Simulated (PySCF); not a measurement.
# Computed structure and properties of [ThON]−

System: [ThON]− (singlet); start: displaced along the imaginary mode (Cs). Method: PySCF 2.14.0, RKS PBE0, Th Stuttgart RSC 1997 with ECP60, O def2-SVP, N def2-SVP; non-relativistic Hamiltonian with scalar-relativistic core potentials where named; density fitting; no spin-orbit coupling.

Input of the relaxation:

```python
mol = gto.M(atom='''
Th    -0.02921    -0.00077    -0.02180
O      0.20502     0.00542     1.96635
N      0.24991     0.00660    -1.88479''',
    basis={'Th': 'Stuttgart RSC 1997', 'O': 'def2-SVP', 'N': 'def2-SVP'},
    ecp={'Th': 'Stuttgart RSC 1997'},
    charge=-1, spin=0)
mf = dft.RKS(mol, xc='PBE0')
mf.grids.atom_grid = (50, 194)  # f atoms: unpruned, at least (60, 302)
mf = mf.density_fit()  # fitting sets: Th AutoAux, O def2-universal-JKFIT, N def2-universal-JKFIT
mf.conv_tol = 1e-08; mf.max_cycle = 55
mf.kernel(dm0)  # dm0: converged density of the start geometry
# quasi-Newton relaxation in Cartesian coordinates to a largest gradient under 0.00045 Eh/bohr, steps kept in the point group
```

Run from Python with OMP_NUM_THREADS=2; the lines above give its settings. Where DIIS fails, smearing, a level shift and second-order steps follow.
It took 76 s on 2 threads of Intel(R) Xeon(R) Platinum 8259CL CPU @ 2.50GHz (Skylake/Cascade Lake), with other jobs on the host, from the converged density of the start.

Course of the relaxation:

| step | energy above end (eV) | largest force component within the symmetry (eV/Å) |
| --- | --- | --- |
| 0 | 0.3194 | 0.711 |
| 1 | 0.2961 | 0.338 |
| 2 | 0.2388 | 0.649 |
| 3 | 0.1554 | 0.602 |
| 4 | 0.0734 | 0.585 |
| 5 | 0.0470 | 0.789 |
| 6 | 0.0220 | 0.703 |
| 7 | 0.0032 | 0.341 |
| 8 | 0.0005 | 0.187 |
| 9 | 0.0000 | 0.028 |
| 10 | 0.0000 | 0.004 |

Relaxed geometry (Cs):

```xyz
3

Th   -0.5200   -0.0137   -0.0215
O     0.4440    0.0117    1.6896
N     0.5018    0.0132   -1.6084
```

```json
{"contact": "Th1–O2 (O)", "Å": "1.964"}
{"contact": "Th1–N3 (N)", "Å": "1.888"}
```

On the finer grid (75, 302):

| Property | Result |
| --- | --- |
| HOMO | 0.57 eV |
| LUMO | 2.07 eV |
| Dipole about the centre of mass | 8.04 D |
| Set of Mulliken populations of Th1 outside the core potential | s 4.19, p 12.27, d 12.48, f 1.10 |
| D3(BJ) dispersion energy (not in the energies) | -0.058 eV |

| atom | Mulliken (e) | Löwdin (e) | spin (e) |
| --- | --- | --- | --- |
| Th1 | -0.03 | -0.89 | 0.00 |
| O2 | -0.58 | -0.10 | 0.00 |
| N3 | -0.39 | -0.01 | 0.00 |

The gap is small, and the closed shell wasn't tested for a lower spin-broken solution. The highest filled level lies above zero, as often for anions with such functionals and bases; it isn't the detachment energy.

A rough frequency check found all modes real, so this is a minimum.

Rigid scan of O along the line from its metal:

(distance to O2 (Å), energy (eV)): (1.66, 1.888), (1.76, 0.724), (1.86, 0.157), (1.96, 0.000), (2.06, 0.120), (2.16, 0.421), (2.26, 0.834), (2.41, 1.561)

Rigid scan of N along the line from its metal:

distance to N3 (Å), energy (eV) and a bar:
```
     1.59      2.505 ##############################
     1.69      0.932 ###########
     1.79      0.196 ##
     1.89      0.000 
     1.99      0.140 ##
     2.09      0.465 ######
     2.19      0.888 ###########
     2.34      1.627 ###################
```

One start shape was tried, so this needn't be the lowest isomer.
